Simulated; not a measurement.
Coherent X-ray form factor from a spherical all-electron density. Method: Dirac Kohn-Sham, BLYP, spin-unpolarised, spherical densities, point nucleus; computed with a radial shooting solver on a logarithmic mesh with Libxc functionals.

| sin(theta)/lambda (1/angstrom) | f0 (electrons) |
|---|---|
| 0.05 | 57.943 |
| 0.1 | 57.772 |
| 0.15 | 57.489 |
| 0.2 | 57.096 |
| 0.25 | 56.597 |
| 0.3 | 55.995 |
| 0.4 | 54.505 |
| 0.5 | 52.673 |
| 0.6 | 50.555 |
| 0.8 | 45.715 |
| 1 | 40.494 |
| 1.25 | 34.123 |
| 1.5 | 28.513 |
| 2 | 20.547 |

The species is in the configuration that NIST lists as its ground one. Which atom or ion scatters so?

Answer. The nobelium ion No44+, [Kr] 4d10 4f12. Extrapolating in s^2 from the first two rows gives f0(0) = 58.0, near the electron count 58; among species with that count, the fall with angle is slower the higher Z, and the table is that of Z = 102; from so few rows the species is fixed only to a neighbour or two.

The run behind this took 0.13 s (wall time) on one thread (processor not recorded).
